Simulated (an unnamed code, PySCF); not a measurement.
Spin gap between two states, R1 and P1; the higher of the two is an excited state, each structure at its B3LYP-D3(BJ)/def2-TZVP stationary point, reached from a drawn start (curvature not checked).
R1, Cl2Ge (SMILES [Cl][Ge][Cl]) (charge 0, multiplicity 1):
```xyz
3

Ge     0.0000     0.0000    -0.9404
Cl     1.6943     0.0000     0.4702
Cl    -1.6943     0.0000     0.4702
```
P1, Cl2Ge (SMILES [Cl][Ge][Cl]) (charge 0, multiplicity 3):
```xyz
3

Ge     0.0000     0.0000    -0.7422
Cl     1.8778     0.0000     0.3710
Cl    -1.8778     0.0000     0.3710
```

P less R. No zero-point or thermal terms; singlets are restricted closed shells; open shells are unrestricted; no spin–orbit coupling.

Frozen-core correlation throughout. In cc and def2 sets filled d and f shells under p-block atoms count as core.

Programs: unnamed code; PySCF for the D3/D4 terms. Each number belongs to the level named beside it.

Total energies in hartree:

| structure | PBE/def2-TZVPP | B3LYP-D3(BJ)/def2-TZVPP | CCSD(T)/def2-QZVPP |
|---|---|---|---|
| R1 | -2996.836580 | -2997.604091 | -2995.123390 |
| P1 | -2996.739547 | -2997.503398 | -2995.027553 |

Problem. Work out the spin gap at each level in kJ/mol (1 hartree = 2625.49964 kJ/mol), and say how far PBE/def2-TZVPP lies from CCSD(T)/def2-QZVPP.

Solution. 
- PBE/def2-TZVPP: (-2996.739547) − (-2996.836580) = 0.097033 hartree = 254.8 kJ/mol
- B3LYP-D3(BJ)/def2-TZVPP: (-2997.503398) − (-2997.604091) = 0.100693 hartree = 264.4 kJ/mol
- CCSD(T)/def2-QZVPP: (-2995.027553) − (-2995.123390) = 0.095837 hartree = 251.6 kJ/mol
PBE/def2-TZVPP less CCSD(T)/def2-QZVPP: 3.2 kJ/mol. CCSD(T)/def2-QZVPP is the level counted from, the highest shown, and no exact or measured value.
